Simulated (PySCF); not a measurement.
The same groups moved round the core (benzene trifluoromethyl+silyl). Gas-phase values, no solvent. Strings in code marks are SMILES.

These are PBE-D3(BJ)/def2-TZVP // B3LYP-D3(BJ)/def2-SVP (PySCF) values and carry that method's errors. All candidates: neutral, multiplicity 1. 

```json
{
  "HOMO–LUMO gap": "4.62 eV",
  "HOMO": "-6.88 eV",
  "dipole_moment": "1.85 D"
}
```

Problem. Identify which member has these values.
A) `FC(F)(F)c1ccc([SiH3])cc1`
B) `FC(F)(F)c1cccc([SiH3])c1`
C) `FC(F)(F)c1ccccc1[SiH3]`

Solution. A, `FC(F)(F)c1ccc([SiH3])cc1`. The others give `FC(F)(F)c1cccc([SiH3])c1`: 4.74 eV, -6.85 eV, 2.28 D; `FC(F)(F)c1ccccc1[SiH3]`: 4.63 eV, -6.82 eV, 2.70 D
